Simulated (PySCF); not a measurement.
**What settings do to a single point of Ra(MeCOO)2**

The sound run of Ra(MeCOO)2 (singlet) uses PySCF 2.14.0, RKS TPSS, Ra CRENBL with ECP78, O def2-SVP, C def2-SVP, H def2-SVP; non-relativistic Hamiltonian with scalar-relativistic core potentials where named; density fitting; no spin-orbit coupling, grid (50, 194), threshold 1e-8 Eh and 55 cycles, at the relaxed geometry:

```xyz
15

Ra    0.0083    0.0000    0.0000
O     0.7854    0.7956    2.4516
O    -0.8027   -0.7983    2.4398
C    -0.0126   -0.0026    3.0566
C     0.0014   -0.0140    4.5801
H    -0.8494   -0.5862    4.9793
H     0.9435   -0.4771    4.9252
H    -0.0115    1.0197    4.9642
O     0.7854   -0.7956   -2.4516
O    -0.8027    0.7983   -2.4398
C    -0.0126    0.0026   -3.0566
C     0.0014    0.0140   -4.5801
H    -0.8494    0.5862   -4.9793
H     0.9435    0.4771   -4.9252
H    -0.0115   -1.0197   -4.9642
```

There Ra1 has a Mulliken charge of 1.19 e and the dipole about the centre of mass is 0.23 D. Each run below changes one thing and starts from free metal ions and neutral atoms unless it says otherwise; with 55 cycles, smearing, a level shift and second-order steps follow where DIIS fails, and their cycles count. Energy shifts count from the sound run.

| change | outcome | cycles | energy shift (eV) | largest force component (eV/Å) | charge on Ra1 (e) | dipole about the centre of mass (D) |
| --- | --- | --- | --- | --- | --- | --- |
| start from a density of up to 30 smeared cycles (not counted) | converged | 8 | 0.0000 | 0.01 | 1.19 | 0.23 |
| all coordinates × 0.94 | converged | 9 | 2.13 | 4.52 | 1.12 | 0.23 |
| C11 put 0.8 Å from Ra1, limit 97 cycles | converged | 21 | 206.11 | 667.33 | 0.67 | 3.56 |

How does the run with this change end: grid (10, 14)?

outcome converged, cycles 10, energy shift (eV) -5.29, largest force component (eV/Å) 3.49, charge on Ra1 (e) 1.20, dipole about the centre of mass (D) 0.32.

Unsound on purpose, so not properties of the compound: grid (10, 14); C11 put 0.8 Å from Ra1, limit 97 cycles.

Forces carry noise of the integration grid, about 0.01 to 0.03 eV/Å.

No frequency check is given that shows the relaxed geometry to be a minimum.

Run times: 6 timed runs behind this (inputs of 15 atoms) took 3.9 to 78 s of wall time each (median 14 s), on 4 threads of Intel Xeon Platinum 8488C (Sapphire Rapids). The hosts were shared with other jobs, which can slow a run.
